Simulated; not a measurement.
The numbers below are computed, except where a source is named.
Question: Excited configurations of the nobelium ion No2+: one electron is placed in a higher orbital outside [Rn] 5f13. The ground configuration is [Rn] 5f14. Level of theory: scalar-relativistic Kohn-Sham, r2SCAN, spin-unpolarised, spherical densities, finite nucleus; meta-GGA in the generalised Kohn-Sham scheme; Fermi nuclear charge, rms radius 5.9 fm (estimated from 0.836 A^(1/3) + 0.57 fm) (a radial shooting solver on a logarithmic mesh with Libxc functionals). Excitation = E - E(ground); binding = E(ion) - E, where the ion is the core of charge +3; n* = 3/sqrt(2 binding) in atomic units, and the quantum defect is n - n*.

| outer orbital | excitation (eV) | binding (eV) | n* | quantum defect | eigenvalue (eV) | <r> (bohr) |
|---|---|---|---|---|---|---|
| 6f | 21.285 | 7.514 | 4.037 | 1.963 | -5.977 | 5.996 |
| 7s | 7.923 | 20.876 | 2.422 | 4.578 | -17.713 | 3.063 |
| 7p | 14.264 | 14.535 | 2.903 | 4.097 | -12.256 | 4.042 |
| 7d | 19.743 | 9.056 | 3.677 | 3.323 | -7.503 | 5.921 |
| 7f | 23.864 | 4.935 | 4.981 | 2.019 | -4.092 | 10.41 |

Estimate the row for 6d.

Answer: excitation (eV) 10.305; binding (eV) 18.494; n* 2.573; quantum defect 3.427; eigenvalue (eV) -14.156; <r> (bohr) 2.473. The Delta-SCF ionisation energy is 28.799 eV (NIST Atomic Spectra Database: 25.8 eV, semi-empirical). Self-interaction in the functional shifts the binding energies and quantum defects, so they are the method's values and not measured ones. Spin polarisation and multiplet splitting are left out, so open shells lie too high by an amount that depends on their filling. Spin-orbit splitting is averaged out at the scalar-relativistic level.

Beside tabulated values, note that spin-unpolarised runs miss the spin-polarisation part of the exchange energy of open shells, and scalar-relativistic runs lack spin-orbit coupling.

Time and hardware: 8 timed runs behind this needed 0.16 to 0.17 s of wall time each (median 0.16 s), on one thread (processor not recorded).
